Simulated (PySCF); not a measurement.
Isomers of C3H11NOSi3 side by side.

PySCF, CAM-B3LYP/def2-SVPD, density fitting, gas phase; each molecule at its own PBE0-D3(BJ)/def2-SVP geometry, one conformer. Singlet excitations by full TDDFT with frozen cores, triplets by Tamm–Dancoff TDDFT and ionisation energies by ΔSCF, from the lowest of the holes tried. 

Torsions of the conformers computed, which needn't be the lowest (atom-mapped SMILES):
- `[CH:1]#[C:2][Si@@H:3]([O:4][SiH3:5])[SiH2:6][NH:7][CH3:8]`: C2–Si3–O4–Si5 -27°, C2–Si3–Si6–N7 61°, Si3–Si6–N7–C8 -62°
- `[CH3:1][CH2:2][Si@H:3]([O:4][SiH3:5])[SiH2:6][C:7]#[N:8]`: C1–C2–Si3–O4 66°, C2–Si3–O4–Si5 -37°, C2–Si3–Si6–C7 -44°
- `[CH3:1][C:2]#[C:3][Si@@H:4]([OH:5])[N:6]([SiH3:7])[SiH3:8]`: C3–Si4–N6–Si7 -6°, H–O5–Si4–C3 53°
- `[CH:1]#[C:2][SiH2:3][N:4]([SiH3:5])[SiH2:6][O:7][CH3:8]`: C2–Si3–N4–Si5 122°, Si3–N4–Si6–O7 -20°, N4–Si6–O7–C8 133°
- `[CH3:1][CH2:2][SiH2:3][Si@@H:4]([C:5]#[N:6])[O:7][SiH3:8]`: C1–C2–Si3–Si4 58°, C2–Si3–Si4–C5 39°, Si3–Si4–O7–Si8 -87°
- `[CH3:1][CH2:2][O:3][Si@H:4]([C:5]#[N:6])[SiH2:7][SiH3:8]`: C1–C2–O3–Si4 176°, C2–O3–Si4–C5 -57°, O3–Si4–Si7–Si8 37°

Reference: `C#C[Si@@H](O[SiH3])[SiH2]NC`, with HOMO energy -8.00 eV, LUMO energy 0.13 eV, lowest singlet excitation 5.08 eV, lowest triplet excitation 4.66 eV, mean polarisability 125.8 au, dipole moment 1.75 D and vertical ionisation energy 8.63 eV.

Changes against it:

```
                   molecule  Δ electronic energy (kcal/mol)  Δ HOMO energy (eV)  Δ LUMO energy (eV)  Δ lowest singlet excitation (eV)  Δ lowest triplet excitation (eV)  Δ mean polarisability (au)  Δ dipole moment (D)  Δ vertical ionisation energy (eV)
 C#C[SiH2]N([SiH3])[SiH2]OC                            -2.3               -0.94               +0.48                             +0.83                             +0.24                        -5.5                -0.12                              +0.80
CC[SiH2][Si@@H](C#N)O[SiH3]                           -26.9               -1.38               -0.36                             +0.75                             +0.64                        -4.0                +1.26                              +1.36
 CCO[Si@H](C#N)[SiH2][SiH3]                            +5.1               -1.49               -0.22                             +1.07                             +0.86                        +3.2                +1.63                              +1.47
```

Rows whose labels were lost:

```tsv
row	Δ electronic energy (kcal/mol)	Δ HOMO energy (eV)	Δ LUMO energy (eV)	Δ lowest singlet excitation (eV)	Δ lowest triplet excitation (eV)	Δ mean polarisability (au)	Δ dipole moment (D)	Δ vertical ionisation energy (eV)
P	-23.8	-0.94	+0.50	+0.79	+0.22	-2.0	+1.13	+0.79
Q	-27.9	-1.33	+0.05	+1.15	+0.84	-4.2	+1.85	+1.29
```

Problem. Which row belongs to which of `CC[Si@H](O[SiH3])[SiH2]C#N` and `CC#C[Si@@H](O)N([SiH3])[SiH3]`?

Solution. P = `CC#C[Si@@H](O)N([SiH3])[SiH3]` and Q = `CC[Si@H](O[SiH3])[SiH2]C#N`. P and Q are told apart most clearly by the lowest triplet excitation (+0.22 against +0.84 eV).

Timing: 6 timed runs behind this (TDDFT CAM-B3LYP/def2-SVPD; inputs of 19 atoms) needed 4 to 16 min of wall time each (median 10 min), on one thread of Arm Neoverse N1 or Arm Neoverse V2. The hosts were shared with other jobs, which can slow a run.
